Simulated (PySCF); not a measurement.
Contact densities in [RuCp(CO)2(C2H2)]+ ([O+]#[C-]->[Ru+2]12345(<-[C-]#[O+])(<-[CH]#[CH]->1)<-[cH]1[cH]->2[cH]->3[cH-]->4[cH]->51, [C9H7O2Ru]+)

Geometry:
```tsv
atom	x (Å)	y (Å)	z (Å)
Ru1	0.079	0.218	-0.406
C2	0.330	-1.187	1.331
C3	-0.991	-0.631	1.381
C4	-0.870	0.774	1.535
C5	0.526	1.106	1.551
C6	1.259	-0.122	1.457
H7	0.575	-2.245	1.235
H8	-1.922	-1.192	1.323
H9	-1.696	1.480	1.624
H10	0.950	2.099	1.695
H11	2.345	-0.219	1.474
C12	1.645	0.543	-1.422
O13	2.604	0.736	-1.995
C14	-0.750	1.658	-1.315
O15	-1.257	2.540	-1.818
C16	-0.090	-1.518	-1.788
C17	-1.221	-0.999	-1.734
H18	0.694	-2.201	-2.089
H19	-2.271	-0.848	-1.952
```

Total charge +1.

Calculated values (PySCF 2.14.0): densities at the nuclei, PBE0/pcSseg-1 (x2c-TZVPall-2c with s functions decontracted on Ru), two-component X2C with spin–orbit coupling (screened-nuclear two-electron part), no solvent, finite nuclei, structure from PBE0-D3(BJ)/def2-SVP.

The absolute density hangs on the tight functions of the basis by several per cent; differences between compounds at one level are what counts.

**Question.** Mössbauer isomer shifts follow the change of the electron density at the nucleus. How does it differ from a standard at the same level?

**Answer.** Ru1: -12.7 bohr⁻³ against RuO4, on a total of 99006 (Mulliken charge -0.63; without picture change the total would be 1.85 times as large).

Run time: the PySCF run behind this (19 atoms in its input) took 14 min of wall time on one thread of Arm Neoverse V2, with a peak memory of 2.3 GiB. The host was shared, so the time is rough.
